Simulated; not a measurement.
Problem. Neutral radium, [Rn] 7s2. Calculated with a radial shooting solver on a logarithmic mesh with Libxc functionals: non-relativistic Kohn-Sham, PBE, spin-polarised, spherical densities, point nucleus. Every spin shell is full or empty, so the densities are truly spherical. Functionals are evaluated on that one density, not self-consistently. Rank these exchange functionals by their error against the exact value of the orbitals, and give that value: LDA, B88, PBEsol, revPBE, RPBE, B86b, TPSS, TASK.

Solution. Exact: -401.304 hartree. From best to worst, with 100 (|E| - |E exact|)/|E exact| (equal figures are ties): B88 +0.02, B86b -0.05, RPBE -0.27, revPBE -0.30, TPSS -0.49, PBEsol -1.77, TASK -1.80, LDA -3.69.

Time and hardware: the calculation behind this took 0.45 s on one thread (processor not recorded).
